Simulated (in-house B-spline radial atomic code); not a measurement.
The protactinium ion Pa⁺ is squeezed into an impenetrable sphere of radius R (the orbitals vanish at R). Computed with a radial B-spline atomic code at the basis-set limit: Dirac-Hartree-Fock, average of configuration, Fermi nucleus of rms radius 5.69952 fm.

Energies in eV above the free ion in [Rn] 5f2 7s2:

```json
{"R (bohr)": "8.71", "highest level (eV)": "-11.1", "[Rn] 5f2 7s2": "0.1168", "[Rn] 5f2 6d1 7s1": "0.7777", "[Xe] 4f14 5d10 5f2 6s2 6p5 7s2 7f1": "41.72"}
{"R (bohr)": "6.85", "highest level (eV)": "-10.4", "[Rn] 5f2 7s2": "1.035", "[Rn] 5f2 6d1 7s1": "1.438", "[Xe] 4f14 5d10 5f2 6s2 6p5 7s2 7f1": "51.37"}
{"R (bohr)": "4.89", "highest level (eV)": "-5.7", "[Rn] 5f2 7s2": "9.526", "[Rn] 5f2 6d1 7s1": "7.572", "[Xe] 4f14 5d10 5f2 6s2 6p5 7s2 7f1": "84.91"}
{"R (bohr)": "4.18", "highest level (eV)": "0.821", "[Rn] 5f2 7s2": "22.96", "[Rn] 5f2 6d1 7s1": "17.61", "[Xe] 4f14 5d10 5f2 6s2 6p5 7s2 7f1": "119"}
{"R (bohr)": "3.57", "highest level (eV)": "13.8", "[Rn] 5f2 7s2": "53.37", "[Rn] 5f2 6d1 7s1": "41.24", "[Xe] 4f14 5d10 5f2 6s2 6p5 7s2 7f1": "179.7"}
{"R (bohr)": "3.28", "highest level (eV)": "25.2", "[Rn] 5f2 7s2": "82.8", "[Rn] 5f2 6d1 7s1": "64.83", "[Xe] 4f14 5d10 5f2 6s2 6p5 7s2 7f1": "230.5"}
{"R (bohr)": "2.61", "highest level (eV)": "81.1", "[Rn] 5f2 7s2": "256.4", "[Rn] 5f2 6d1 7s1": "210.5", "[Xe] 4f14 5d10 5f2 6s2 6p5 7s2 7f1": "486.4"}
{"R (bohr)": "2.34", "highest level (eV)": "128", "[Rn] 5f2 7s2": "427.8", "[Rn] 5f2 6d1 7s1": "359.6", "[Xe] 4f14 5d10 5f2 6s2 6p5 7s2 7f1": "713.4"}
{"R (bohr)": "1.98", "highest level (eV)": "241", "[Rn] 5f2 7s2": "910.6", "[Rn] 5f2 6d1 7s1": "790.8", "[Xe] 4f14 5d10 5f2 6s2 6p5 7s2 7f1": "1307"}
{"R (bohr)": "1.56", "highest level (eV)": "547", "[Rn] 5f2 7s2": "2552", "[Rn] 5f2 6d1 7s1": "2301", "[Xe] 4f14 5d10 5f2 6s2 6p5 7s2 7f1": "3174"}
```

Does [Rn] 5f2 6d1 7s1 fall below [Rn] 5f2 7s2 under compression?

Yes, between R = 6.85 and 4.89 bohr the order changes (near 6.51 bohr by linear interpolation).

Does [Xe] 4f14 5d10 5f2 6s2 6p5 7s2 7f1 fall below [Rn] 5f2 7s2 under compression?

No, it stays above over the whole range.

The highest level is first positive in the row R = 4.18 bohr, pushed up by confinement above the zero of the free ion's potential. Each configuration is held fixed and needn't be the lowest in the sphere.

Timing: 31 timed runs behind this took 0.86 to 2 s of wall time each (median 1.1 s), on one thread (processor not recorded).
